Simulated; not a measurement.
Program: an electronic-structure code. Geometries: PBE0-D4/def2-TZVP. ΔE: electronic, gas phase. CBS: MP2 limit from def2 TZ/QZ plus the TZ coupled-cluster correction, frozen cores. This one scheme is used for every species. Functionals use def2-TZVPP. B3LYP here is the variant with VWN-RPA as its local correlation; programs differ in this. def2 core potentials past Kr. For Te outer-core shells are correlated without core-valence functions, which leaves a few kJ/mol of doubt a bond. One conformer a species, not always the lowest.

`CB[Te]C` + trifluoromethane → `C[Te]C(F)(F)F` + `BC`  (formal exchange of groups at a Te–B bond)

```json
{"level": "PBE-D4", "ΔE (kJ/mol)": "134.6", "difference from CCSD(T)/CBS": "-4.3"}
{"level": "r2SCAN-D4", "ΔE (kJ/mol)": "133.7", "difference from CCSD(T)/CBS": "-5.2"}
{"level": "B3LYP-D4", "ΔE (kJ/mol)": "128.8", "difference from CCSD(T)/CBS": "-10.1"}
{"level": "ωB97X-V", "ΔE (kJ/mol)": "126.2", "difference from CCSD(T)/CBS": "-12.7"}
{"level": "ωB97M-V", "ΔE (kJ/mol)": "126.4", "difference from CCSD(T)/CBS": "-12.5"}
{"level": "B2PLYP", "ΔE (kJ/mol)": "135.6", "difference from CCSD(T)/CBS": "-3.3"}
{"level": "r2SCAN", "ΔE (kJ/mol)": "133.4", "difference from CCSD(T)/CBS": "-5.5"}
{"level": "PBE0", "ΔE (kJ/mol)": "139.5", "difference from CCSD(T)/CBS": "0.6"}
{"level": "B3LYP", "ΔE (kJ/mol)": "128.1", "difference from CCSD(T)/CBS": "-10.8"}
{"level": "HF/def2-TZVPP", "ΔE (kJ/mol)": "136.1", "difference from CCSD(T)/CBS": "-2.8"}
{"level": "SCS-MP2/def2-TZVPP", "ΔE (kJ/mol)": "141.7", "difference from CCSD(T)/CBS": "2.8"}
{"level": "CCSD/def2-TZVPP", "ΔE (kJ/mol)": "142.3", "difference from CCSD(T)/CBS": "3.4"}
{"level": "SCS-MP2/def2-QZVPP", "ΔE (kJ/mol)": "139.2", "difference from CCSD(T)/CBS": "0.3"}
{"level": "HF/CBS(def2)", "ΔE (kJ/mol)": "135.1", "difference from CCSD(T)/CBS": "-3.8"}
{"level": "MP2/CBS(def2)", "ΔE (kJ/mol)": "144.8", "difference from CCSD(T)/CBS": "5.9"}
{"level": "CCSD/CBS(def2)", "ΔE (kJ/mol)": "137.6", "difference from CCSD(T)/CBS": "-1.3"}
{"level": "CCSD(T)/CBS", "ΔE (kJ/mol)": "138.9", "difference from CCSD(T)/CBS": "0"}
```

Largest T1 diagnostic among the species: 0.013.

From PBE to PBE0 (25 % exact exchange), in def2-TZVPP and without D4, ΔE moves by +5.5 kJ/mol. In def2-TZVPP, CCSD(T) changes the Hartree–Fock value by +7.5 kJ/mol (the triples alone add +1.3 kJ/mol) and MP2 changes it by +13.4 kJ/mol.

CCSD(T)/CBS has its own doubt, a few kJ/mol and more with outer-core shells, so smaller differences from it don't rank the levels.

Wall times of runs on species here (5 to 11 atoms): PBE-D4/def2-TZVPP single point (4 runs), 0.65 to 2.7 s each on 2 to 4 threads; B97M-V/def2-TZVPP single point (3 runs), 2.5 to 10 s each on 2 to 4 threads; B3LYP-D4/def2-TZVPP single point (4 runs), 0.85 to 5.5 s each on 2 to 4 threads; PBE0-D4/def2-TZVP relaxation (4 runs), 3.8 to 33 s each on 2 to 4 threads; CCSD(T)/def2-QZVPP single point (2 runs), 6.5 to 44 s each on 2 to 4 threads, plus one NVIDIA H100 GPU for one of the runs; CCSD(T)/def2-TZVPP single point (4 runs), 4.3 s to 7.2 min each on 2 to 4 threads. They ran on Arm Neoverse V1 or Arm Neoverse V2 (where recorded). Some hosts and some GPUs were shared with other jobs. The program was a development build.
